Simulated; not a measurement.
Program: an electronic-structure code.

A structure relaxed at PBE0-D4/def2-TZVP, charge 0, multiplicity 1:

Cartesian coordinates in Å:
```
O -1.714 -0.909 -0.456
Ge -0.942 -0.528 1.130
C 0.315 0.864 0.634
Si 1.391 0.417 -0.824
O 0.531 -0.337 -1.979
Cl 2.200 2.143 -1.596
H -2.324 -1.649 -0.438
H -2.043 -0.058 2.099
H -0.268 -1.807 1.664
H 0.944 1.112 1.494
H -0.267 1.757 0.386
H 2.544 -0.408 -0.400
H -0.367 -0.599 -1.713
```

Task: Give its formula and SMILES.

Result: CH7ClGeO2Si, `[OH][GeH2][CH2][SiH](O)Cl`.

Task: Point group (tolerance 0.08 Å, 0.16 Å for H)?

Result: C1.

Task: Summarise the bond lengths by kind.

Result: 1 × Ge–O 1.805 Å; 2 × H–O 0.959 to 0.973 Å; 1 × C–Ge 1.940 Å; 2 × Ge–H 1.540 to 1.541 Å; 1 × C–Si 1.866 Å; 2 × C–H 1.094 Å; 1 × O–Si 1.625 Å; 1 × Cl–Si 2.057 Å; 1 × H–Si 1.480 Å.

Wall-clock time of a run on this molecule (13 atoms): PBE0-D4/def2-TZVP relaxation, 74 s. It ran on one NVIDIA H100 GPU, with 2 threads of AMD EPYC 7R13. The host and GPU were shared, so the time is rough. The program was a development build.
